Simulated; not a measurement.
# Worked example: BBr3 + CH2F2 → BHBr2 + CHBrF2

Species: BBr3 (boron tribromide) `BrB(Br)Br`, singlet; CH2F2 (difluoromethane) `FCF`, singlet; BHBr2 `BrBBr`, singlet; CHBrF2 (bromodifluoromethane) `FC(F)Br`, singlet. The partners trade Br for H: B–Br and C–H bonds give way to B–H and C–Br.

Shapes, held fixed at every level: PBE0-D4/def2-TZVP. Programs: an electronic-structure code. The zero-point and thermal change to 298 K, harmonic and unscaled (PBE0-D4/def2-TZVP), is -6.8 kJ/mol.

At CCSD(T)/def2-TZVPP; 1 Eh = 2625.50 kJ/mol:

| species | energy (Eh) |
| --- | --- |
| BBr3 | -7743.012921 |
| CH2F2 | -238.710082 |
| BHBr2 | -5170.860851 |
| CHBrF2 | -2810.816010 |

Work out ΔH(298 K) of the reaction at this level.


1. Products less reactants: (-5170.860851) + (-2810.816010) − [(-7743.012921) + (-238.710082)] = 0.046142 Eh = +121.1 kJ/mol.
2. With the thermal change: +121.1 + (-6.8) = +114.3 kJ/mol.

Other levels give +106.7 (PBE-D4/def2-TZVPP) to +124.2 kJ/mol (MP2/def2-TZVPP). No measured value is set beside it here. Relativity is left out for Br. Outer-core shells of Br are correlated in most correlated rows, in sets that cover them unevenly.

Timing: 24 timed runs behind this (inputs of 4 to 5 atoms) took 0.3 to 54 s of wall time each (median 2.9 s), on 2 to 4 threads of Arm Neoverse V1 (where recorded). Some hosts were shared, so the times are rough. The program was a development build.
